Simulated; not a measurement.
Reactions of difluoromethane (`FCF`).

Program: an electronic-structure code. Geometries: PBE0-D4/def2-TZVP. ΔE: electronic, gas phase. CCSD(T)/CBS is the MP2 limit (def2-TZVPP, def2-QZVPP) plus CCSD(T) − MP2 in def2-TZVPP, frozen cores. This one scheme is used for every species. For Ga outer-core shells are correlated without core-valence functions, which leaves a few kJ/mol of doubt a bond. Scalar relativity is left out up to krypton. One conformer a species, not always the lowest.

Q: Order these by ΔE at CCSD(T)/CBS, lowest first. (An estimate is asked.)
A. `FCF` + `[CH3][GaH][NH2]` → `[CH3][GaH][NH]CF` + H–F
B. `FCF` + `O[SiH2][SiH3]` → `FCO[SiH2][SiH3]` + H–F
C. `FCF` + `CCN` → `CCNCF` + H–F

A: C (-34.3 kJ/mol), A (-24.1 kJ/mol), B (-6.2 kJ/mol).

Largest T1 diagnostic: 0.013, for `[CH3][GaH][NH2]`.

Wall-clock times of runs on species here: PBE0-D4/def2-TZVP vibrational analysis (6 runs), 1.2 s to 2.1 min each. They ran on 2 to 4 threads of AMD EPYC 7R13 (where recorded). Some shared hosts; development build.
